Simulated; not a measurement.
```xyz
25

C     0.4136   -3.4019   -1.8630
C     1.1302   -2.2888   -1.7152
C     0.6739   -0.9079   -2.0047
Ga    0.0006   -0.2190   -0.2583
C    -1.9414    0.1739   -0.0218
C    -1.7533    1.4416   -0.7643
C    -1.0910    2.5146   -0.3051
C     1.2506    0.1128    1.2641
C     0.5727    0.5479    2.5031
C     0.6090    1.7684    3.0311
H     0.8125   -4.3705   -1.5877
H    -0.5901   -3.3805   -2.2774
H     2.1318   -2.3801   -1.2958
H    -0.1451   -0.8920   -2.7268
H     1.4873   -0.2801   -2.3735
H    -2.6479   -0.5075   -0.4872
H    -2.1638    0.3174    1.0348
H    -2.0682    1.4458   -1.8068
H    -0.7520    2.5710    0.7260
H    -0.9195    3.3773   -0.9365
H     1.7622   -0.8458    1.4088
H     2.0019    0.8362    0.9359
H    -0.0319   -0.2069    3.0048
H     0.0592    2.0110    3.9324
H     1.1986    2.5631    2.5832
```

Charge 0, multiplicity 1.

(1) List the r2SCAN/def2-TZVPP orbital energies in eV. (An estimate is asked.)

Results:

(1) The calculation gave: Occupied: -10121.73, -1243.92, -1100.36, -1100.25, -1100.24, -273.67, -273.29, -273.16, -272.91, -272.88, -272.82, -272.81, -272.61, -272.54, -147.50, -100.47, -100.15, -100.14, -21.02, -20.64, -20.54, -20.05, -19.92, -19.88, -19.78, -19.73, -17.59, -17.38, -17.29, -14.28, -14.12, -14.09, -12.16, -11.85, -11.79, -10.98, -10.69, -10.63, -10.57, -9.67, -9.42, -9.31, -9.11, -8.68, -8.56, -8.05, -7.83, -6.29, -5.66, -5.49. Lowest empty: -1.16, -0.79, -0.22, 0.04, 0.71, 1.41, 1.57, 2.11.
